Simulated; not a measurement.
## Nudged elastic band run: AlBClH₄NOSi

Input:

```yaml
crystal:
  periodic: [false, false, false]
  atoms:
    - { symbol: O, position_ang: [2.909792, 0.446117, 0.68318] }
    - { symbol: Al, position_ang: [1.262954, 0.295319, 0.290573] }
    - { symbol: Si, position_ang: [-0.52551, -1.357465, -0.062863] }
    - { symbol: "N", position_ang: [-1.314487, 0.259357, -0.335165] }
    - { symbol: B, position_ang: [-0.485898, 1.391081, -0.184813] }
    - { symbol: Cl, position_ang: [-1.090808, 3.048348, -0.411588] }
    - { symbol: H, position_ang: [3.576017, -0.220665, 0.870652] }
    - { symbol: H, position_ang: [-0.691524, -2.199698, -1.292499] }
    - { symbol: H, position_ang: [-1.256282, -2.085282, 1.02562] }
    - { symbol: H, position_ang: [-2.301055, 0.371689, -0.580295] }
basis:
  gaussian: { orbitals: def2-SVP }
hamiltonian:
  xc: b3lyp
neb:
  order_check: false
  images: 7
  f_tol: 0.05
  max_iterations: 60
  final_atoms:
    - { symbol: O, position_ang: [2.98559073, 0.03510383, 0.76898459] }
    - { symbol: Al, position_ang: [1.31229712, -0.10530216, 0.47339805] }
    - { symbol: Si, position_ang: [-0.5271987, -1.75493927, 0.34784142] }
    - { symbol: "N", position_ang: [-1.16684894, -0.21824742, -0.95723101] }
    - { symbol: B, position_ang: [-0.37302136, 0.87103578, -0.2975313] }
    - { symbol: Cl, position_ang: [-1.3767483, 2.13018045, 0.48431405] }
    - { symbol: H, position_ang: [3.57419455, 0.75967011, 0.53786898] }
    - { symbol: H, position_ang: [-2.18442268, -0.09173485, -0.98283877] }
    - { symbol: H, position_ang: [-1.31688373, -1.1530085, 1.50155451] }
    - { symbol: H, position_ang: [-0.84375969, -0.52395696, -1.87355852] }
  initial_path:
    images:
      - { positions_ang: [[2.909792, 0.446117, 0.68318], [1.262954, 0.295319, 0.290573], [-0.52551, -1.357465, -0.062863], [-1.314487, 0.259357, -0.335165], [-0.485898, 1.391081, -0.184813], [-1.090808, 3.048348, -0.411588], [3.576017, -0.220665, 0.870652], [-0.691524, -2.199698, -1.292499], [-1.256282, -2.085282, 1.02562], [-2.301055, 0.371689, -0.580295]] }
      - { positions_ang: [[2.90283945, 0.38993657, 0.79084676], [1.22271186, 0.24361391, 0.34302805], [-0.50693656, -1.3790247, -0.05665046], [-1.32750921, 0.19161633, -0.34973768], [-0.5080308, 1.34888519, -0.16961723], [-1.03556702, 3.05061852, -0.37515064], [3.53299667, -0.09559475, 0.72274797], [-0.88896802, -1.96188891, -1.17937713], [-1.17804177, -2.10793953, 1.06184958], [-2.13029558, 0.26857836, -0.78513723]] }
      - { positions_ang: [[2.89588689, 0.33375614, 0.89851353], [1.18246971, 0.19190882, 0.3954831], [-0.48836312, -1.4005844, -0.05043792], [-1.34053141, 0.12387567, -0.36431036], [-0.53016361, 1.30668938, -0.15442145], [-0.98032605, 3.05288905, -0.33871329], [3.48997634, 0.0294755, 0.57484394], [-1.08641204, -1.72407982, -1.06625526], [-1.09980155, -2.13059706, 1.09807917], [-1.95953617, 0.16546773, -0.98997946]] }
      - { positions_ang: [[2.88893434, 0.27757572, 1.00618029], [1.14222757, 0.14020373, 0.44793815], [-0.46978968, -1.4221441, -0.04422537], [-1.35355362, 0.056135, -0.37888304], [-0.55229641, 1.26449357, -0.13922568], [-0.92508507, 3.05515957, -0.30227593], [3.44695601, 0.15454574, 0.42693991], [-1.28385606, -1.48627073, -0.95313339], [-1.02156132, -2.15325459, 1.13430875], [-1.78877675, 0.06235709, -1.19482169]] }
      - { positions_ang: [[2.88198178, 0.22139529, 1.11384706], [1.10198542, 0.08849864, 0.5003932], [-0.45121624, -1.4437038, -0.03801283], [-1.36657582, -0.01160566, -0.39345572], [-0.57442921, 1.22229776, -0.12402991], [-0.8698441, 3.05743009, -0.26583857], [3.40393567, 0.27961599, 0.27903588], [-1.48130008, -1.24846164, -0.84001153], [-0.9433211, -2.17591211, 1.17053834], [-1.61801734, -0.04075355, -1.39966392]] }
      - { positions_ang: [[2.90788402, 0.17482242, 1.02763144], [1.15456335, 0.04004844, 0.49364442], [-0.47021185, -1.52151267, 0.05845073], [-1.3166441, -0.0632661, -0.53439955], [-0.52407725, 1.13448226, -0.16740525], [-0.99657015, 2.82561768, -0.07830042], [3.44650039, 0.39962952, 0.34374416], [-1.65708073, -0.95927995, -0.87571834], [-1.03671176, -1.92018621, 1.25329238], [-1.42445293, -0.1615544, -1.51813757]] }
      - { positions_ang: [[2.93378626, 0.12824956, 0.94141582], [1.20714127, -0.00840176, 0.48689563], [-0.48920747, -1.59932154, 0.15491429], [-1.26671238, -0.11492654, -0.67534337], [-0.47372528, 1.04666677, -0.2107806], [-1.1232962, 2.59380527, 0.10923774], [3.48906511, 0.51964305, 0.40845243], [-1.83286138, -0.67009825, -0.91142515], [-1.13010241, -1.66446031, 1.33604642], [-1.23088851, -0.28235525, -1.63661122]] }
      - { positions_ang: [[2.95968849, 0.08167669, 0.8552002], [1.25971919, -0.05685196, 0.48014684], [-0.50820309, -1.6771304, 0.25137785], [-1.21678066, -0.16658698, -0.81628719], [-0.42337332, 0.95885127, -0.25415595], [-1.25002225, 2.36199286, 0.29677589], [3.53162983, 0.63965658, 0.47316071], [-2.00864203, -0.38091655, -0.94713196], [-1.22349307, -1.4087344, 1.41880047], [-1.0373241, -0.40315611, -1.75508487]] }
      - { positions_ang: [[2.98559073, 0.03510383, 0.76898459], [1.31229712, -0.10530216, 0.47339805], [-0.5271987, -1.75493927, 0.34784142], [-1.16684894, -0.21824742, -0.95723101], [-0.37302136, 0.87103578, -0.2975313], [-1.3767483, 2.13018045, 0.48431405], [3.57419455, 0.75967011, 0.53786898], [-2.18442268, -0.09173485, -0.98283877], [-1.31688373, -1.1530085, 1.50155451], [-0.84375969, -0.52395696, -1.87355852]] }
```

Launched with:

```bash
$ dft run input.yaml --threads 2 --pin off --max-ram 3072MiB --backend cpu --events-out ev --progress --plain --runs-dir out
```

Output, in part (warnings, iteration lines, the closing report on the highest movable image, with atoms numbered from 0):

```
NEB end point (image 0): max|allowed force component| = 1.273e-2 eV/Å (the criterion of neb.relax_end_points is 1.000e-2)
NEB end point (image 8): max|allowed force component| = 1.636e-2 eV/Å (the criterion of neb.relax_end_points is 1.000e-2)
NEB iter   1: max|band force component| = 2.368e1 eV/Å  barrier→ = 6.8291 eV  barrier← = 5.0928 eV  Δτ_max = 0.1948 Å  (256 SCF iters)
NEB iter   2: max|band force component| = 4.863e0 eV/Å  barrier→ = 4.7358 eV  barrier← = 2.9995 eV  Δτ_max = 0.2000 Å  (245 SCF iters)
NEB iter   3: max|band force component| = 1.962e0 eV/Å  barrier→ = 3.7193 eV  barrier← = 1.9830 eV  Δτ_max = 0.2000 Å  (238 SCF iters)
NEB iter   4: max|band force component| = 1.040e0 eV/Å  barrier→ = 3.5563 eV  barrier← = 1.8200 eV  Δτ_max = 0.1982 Å  (226 SCF iters)
NEB iter   5: max|band force component| = 2.587e0 eV/Å  barrier→ = 3.3661 eV  barrier← = 1.6298 eV  Δτ_max = 0.0994 Å  (221 SCF iters)
NEB iter   6: max|band force component| = 1.810e0 eV/Å  barrier→ = 3.1615 eV  barrier← = 1.4252 eV  Δτ_max = 0.1003 Å  (220 SCF iters)
NEB iter   7: max|band force component| = 1.357e0 eV/Å  barrier→ = 2.8246 eV  barrier← = 1.0883 eV  Δτ_max = 0.1015 Å  (222 SCF iters)
NEB iter   8: max|band force component| = 5.442e-1 eV/Å  barrier→ = 2.8400 eV  barrier← = 1.1037 eV  Δτ_max = 0.2000 Å  (219 SCF iters)
NEB iter   9: max|band force component| = 7.910e-1 eV/Å  barrier→ = 3.3335 eV  barrier← = 1.5972 eV  Δτ_max = 0.0996 Å  (216 SCF iters)
NEB iter  10: max|band force component| = 5.295e-1 eV/Å  barrier→ = 3.5081 eV  barrier← = 1.7718 eV  Δτ_max = 0.1006 Å  (221 SCF iters)
NEB iter  11: max|band force component| = 1.266e0 eV/Å  barrier→ = 3.6483 eV  barrier← = 1.9120 eV  CI = image 4  Δτ_max = 0.1002 Å  (225 SCF iters)
NEB iter  12: max|band force component| = 1.161e0 eV/Å  barrier→ = 3.6063 eV  barrier← = 1.8700 eV  CI = image 4  Δτ_max = 0.2000 Å  (226 SCF iters)
NEB iter  13: max|band force component| = 1.071e0 eV/Å  barrier→ = 3.5015 eV  barrier← = 1.7652 eV  CI = image 4  Δτ_max = 0.2000 Å  (223 SCF iters)
NEB iter  14: max|band force component| = 9.354e-1 eV/Å  barrier→ = 3.4785 eV  barrier← = 1.7422 eV  CI = image 4  Δτ_max = 0.2000 Å  (222 SCF iters)
NEB iter  15: max|band force component| = 6.415e-1 eV/Å  barrier→ = 3.6813 eV  barrier← = 1.9450 eV  CI = image 4  Δτ_max = 0.1999 Å  (219 SCF iters)
NEB iter  16: max|band force component| = 1.146e0 eV/Å  barrier→ = 3.5593 eV  barrier← = 1.8230 eV  CI = image 4  Δτ_max = 0.1014 Å  (223 SCF iters)
NEB iter  17: max|band force component| = 8.888e-1 eV/Å  barrier→ = 3.5094 eV  barrier← = 1.7731 eV  CI = image 4  Δτ_max = 0.0920 Å  (227 SCF iters)
NEB iter  18: max|band force component| = 2.838e-1 eV/Å  barrier→ = 3.4937 eV  barrier← = 1.7574 eV  CI = image 4  Δτ_max = 0.0570 Å  (230 SCF iters)
NEB iter  19: max|band force component| = 1.690e-1 eV/Å  barrier→ = 3.4914 eV  barrier← = 1.7551 eV  CI = image 4  Δτ_max = 0.0679 Å  (228 SCF iters)
NEB iter  20: max|band force component| = 9.997e-2 eV/Å  barrier→ = 3.4901 eV  barrier← = 1.7537 eV  CI = image 4  Δτ_max = 0.0990 Å  (232 SCF iters)
NEB iter  21: max|band force component| = 1.949e-1 eV/Å  barrier→ = 3.4896 eV  barrier← = 1.7533 eV  CI = image 4  Δτ_max = 0.0483 Å  (211 SCF iters)
NEB iter  22: max|band force component| = 9.553e-2 eV/Å  barrier→ = 3.4894 eV  barrier← = 1.7531 eV  CI = image 4  Δτ_max = 0.0500 Å  (212 SCF iters)
NEB iter  23: max|band force component| = 5.104e-2 eV/Å  barrier→ = 3.4893 eV  barrier← = 1.7530 eV  CI = image 4  Δτ_max = 0.0362 Å  (204 SCF iters)
NEB iter  24: max|band force component| = 5.208e-2 eV/Å  barrier→ = 3.4892 eV  barrier← = 1.7528 eV  CI = image 4  Δτ_max = 0.0181 Å  (195 SCF iters)
NEB iter  25: max|band force component| = 5.897e-2 eV/Å  barrier→ = 3.4891 eV  barrier← = 1.7528 eV  CI = image 4  Δτ_max = 0.0066 Å  (197 SCF iters)
NEB iter  26: max|band force component| = 4.117e-2 eV/Å  barrier→ = 3.4891 eV  barrier← = 1.7528 eV  CI = image 4  Δτ_max = 0.0000 Å  (391 SCF iters)
Total energy: -31265.39941741 eV, -1148.9822361411 hartree
Atom 0 at     2.676321    -0.243587     0.993208 Å, force    -0.003418     0.010370    -0.002747 eV/Å
Atom 1 at     1.136751    -0.094562     0.284572 Å, force     0.002476    -0.005452    -0.001167 eV/Å
Atom 2 at    -0.359254    -1.898175    -0.543154 Å, force     0.003510     0.003772     0.005019 eV/Å
Atom 3 at    -1.261243     0.048607    -0.770513 Å, force    -0.009011    -0.007296     0.000310 eV/Å
Atom 4 at    -0.462634     1.142630    -0.343974 Å, force     0.003326    -0.001670     0.002618 eV/Å
Atom 5 at    -1.027775     2.822769    -0.445707 Å, force    -0.001650     0.005543    -0.001310 eV/Å
Atom 6 at     3.318287     0.434040     1.222017 Å, force     0.000448    -0.007184     0.001453 eV/Å
Atom 7 at    -1.683595    -1.067870    -0.060316 Å, force     0.002980     0.004360    -0.002693 eV/Å
Atom 8 at    -0.129080    -1.367585     0.972339 Å, force     0.000254    -0.004510    -0.000316 eV/Å
Atom 9 at    -2.124580     0.172533    -1.305670 Å, force     0.001084     0.002066    -0.001166 eV/Å
Dipole moment:     0.083742     0.186044     0.016575 e Å
```

The run converged. The profile has 2 maxima (images 4, 6) with wells between them (image 5): this band takes more than one step, which may be the mechanism or a detour left from its start path. Neighbouring images differ by up to 2.3 eV, so the band resolves the path poorly. A vibrational analysis at the climbing image gives one clearly imaginary mode, 1552i cm⁻¹: a first-order saddle point. The orbitals stay closed-shell, which can raise the energy where a bond breaks towards radicals; this wasn't checked here.

Final band (atoms are numbered from 1 in the order of the input):

| image | path coordinate (Å) | energy (kJ/mol) | Si3–H8 (Å) | N4–H8 (Å) |
| --- | --- | --- | --- | --- |
| 0 | 0.00 | 0.0 | 1.50 | 2.71 |
| 1 | 1.16 | 6.8 | 1.49 | 2.72 |
| 2 | 2.33 | 65.8 | 1.49 | 2.69 |
| 3 | 3.49 | 115.7 | 1.51 | 2.48 |
| 4 | 4.66 | 336.6 | 1.64 | 1.39 |
| 5 | 6.22 | 189.8 | 2.62 | 1.02 |
| 6 | 7.78 | 207.3 | 2.60 | 1.02 |
| 7 | 9.34 | 192.4 | 2.66 | 1.03 |
| 8 | 10.90 | 167.5 | 2.70 | 1.03 |

Time of the run: 7.3 min on 2 threads of Intel(R) Xeon(R) 6975P-C (Granite Rapids) (shared host), peak memory 0.32 GiB.
